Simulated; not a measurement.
A set of 12 reactions (group exchange), with CCSD(T)/CBS values in kJ/mol:

```json
{"reaction": "`[BH2][GeH]([CH3])[OH]` + `CC(F)S` → `[BH2][GeH]([CH3])[F]` + `CC(O)S`", "ΔE": "-27.7"}
{"reaction": "`[SiH3]C1BN1` + `OC1=CCO1` → `[SiH3]C1=CCO1` + `OC1BN1`", "ΔE": "18.0"}
{"reaction": "`[SiH3][SiH2][SiH2][GeH2][SiH2][GeH3]` + `[GeH3][GeH3]` → `[GeH3][SiH2][GeH2][SiH2][GeH2][GeH3]` + `[SiH3][SiH3]`", "ΔE": "-17.6"}
{"reaction": "`C[NH][GaH][CH2]F` + `Cl[CH2][GeH3]` → `FC[CH](Cl)[GeH3]` + `C[NH][GaH2]`", "ΔE": "-2.2"}
{"reaction": "`[F][Sb]([F])[SiH3]` + SiH₄ → `[F][Sb]([SiH3])[SiH3]` + H–F", "ΔE": "16.3"}
{"reaction": "`[SiH3][SiH2][CH2][GaH2]` + `[SnH4]` → `[SiH3][SiH2][SnH3]` + `[CH3][GaH2]`", "ΔE": "-28.7"}
{"reaction": "`[F][InH][CH2]I` + `[CH3][AlH2]` → `[AlH2][CH2]CI` + `[F][InH2]`", "ΔE": "39.5"}
{"reaction": "`C[CH2][AlH][SiH3]` + `C[O][GeH3]` → `CC[O][GeH3]` + `[CH3][AlH][SiH3]`", "ΔE": "-31.0"}
{"reaction": "`CN([SiH2]O)[SiH2]Cl` + `O=CC(O)F` → `CN([SiH2]Cl)[SiH](O)F` + `O=CCO`", "ΔE": "-221.9"}
{"reaction": "`C[CH2][AlH][SiH3]` + `C#C[SiH3]` → `C#C[SiH2][AlH][SiH3]` + `CC`", "ΔE": "-34.8"}
{"reaction": "`C[Se][Ge]([CH3])([F])[Cl]` + CH₄ → `[CH3][Ge]([CH3])([F])[Cl]` + `C[SeH]`", "ΔE": "65.9"}
{"reaction": "`B[SiH](C)[SiH3]` + `[SbH3]` → `C[SiH]([SiH3])[SbH2]` + BH₃", "ΔE": "-58.5"}
```

Gas-phase electronic energies from the program, PBE0-D4/def2-TZVP geometries. CBS: MP2 limit from def2 TZ/QZ plus the TZ coupled-cluster correction, frozen cores. This one scheme is used for every species. DFT in def2-TZVPP. B3LYP here is the variant with VWN-RPA as its local correlation; programs differ in this. Elements past krypton have def2 core potentials. For Ga, Ge, I, In, Sb, Se, Sn outer-core shells are correlated without core-valence functions, which leaves a few kJ/mol of doubt a bond. Scalar relativity is left out up to krypton. Each species was taken in one conformer, which may not be the lowest.

**Question.** Give the mean, mean absolute and largest difference (level minus CCSD(T)/CBS, kJ/mol) for: PBE-D4, B3LYP-D4, PBE, B3LYP, HF/def2-TZVPP, MP2/def2-TZVPP, SCS-MP2/def2-TZVPP, CCSD(T)/def2-TZVPP, HF/def2-QZVPP, MP2/def2-QZVPP, SCS-MP2/def2-QZVPP, HF/CBS(def2), MP2/CBS(def2), CCSD/CBS(def2). (Best estimate.)

**Answer.** The program gave:
| level | mean | mean absolute | largest |
| --- | --- | --- | --- |
| PBE-D4 | 1.0 | 8.3 | -28.5 |
| B3LYP-D4 | 2.7 | 4.8 | -12.4 |
| PBE | 1.9 | 8.7 | -24.5 |
| B3LYP | 4.3 | 6.7 | 23.8 |
| HF/def2-TZVPP | 4.8 | 9.6 | 39.9 |
| MP2/def2-TZVPP | -0.8 | 3.1 | -7.0 |
| SCS-MP2/def2-TZVPP | 1.5 | 3.6 | 11.5 |
| CCSD(T)/def2-TZVPP | 0.8 | 3.1 | 8.0 |
| HF/def2-QZVPP | 5.1 | 10.3 | 40.4 |
| MP2/def2-QZVPP | -1.2 | 3.6 | -10.4 |
| SCS-MP2/def2-QZVPP | 1.1 | 3.4 | 12.3 |
| HF/CBS(def2) | 5.1 | 10.4 | 40.5 |
| MP2/CBS(def2) | -1.7 | 4.2 | -13.7 |
| CCSD/CBS(def2) | 0.5 | 1.8 | 9.0 |

The largest T1 diagnostic in the set is 0.016, for `[F][InH2]` (customary mark 0.02).

CCSD(T)/CBS is a level of theory with its own doubt, and the functionals carry their triple-zeta basis error, so these figures describe this set and don't rank the functionals.

Wall times of runs on species here (2 to 20 atoms): PBE-D4/def2-TZVPP single point (47 runs), 0.2 to 14 s each on 2 to 6 threads, plus one NVIDIA H100 GPU for 5 of the runs; PBE0-D4/def2-TZVPP single point (47 runs), 0.15 to 8.5 s each on 2 to 6 threads, plus one NVIDIA H100 GPU for 5 of the runs; CCSD(T)/def2-QZVPP single point (10 runs), 0.75 s to 6.2 min each on 2 threads, plus one NVIDIA H100 GPU for 2 of the runs; MP2/def2-QZVPP single point (36 runs), 3.5 to 54 s each on 2 to 6 threads, plus one NVIDIA H100 GPU for 8 of the runs; CCSD(T)/def2-TZVPP single point (47 runs), 0.25 s to 10 min each on 2 to 6 threads, plus one NVIDIA H100 GPU for 9 of the runs; PBE0-D4/def2-TZVP vibrational analysis (34 runs), 1.2 s to 6 min each on 2 to 4 threads. They ran on various AMD EPYC, Arm Neoverse and Intel Xeon processors (where recorded). Some hosts and some GPUs were shared, and the program was a development build.
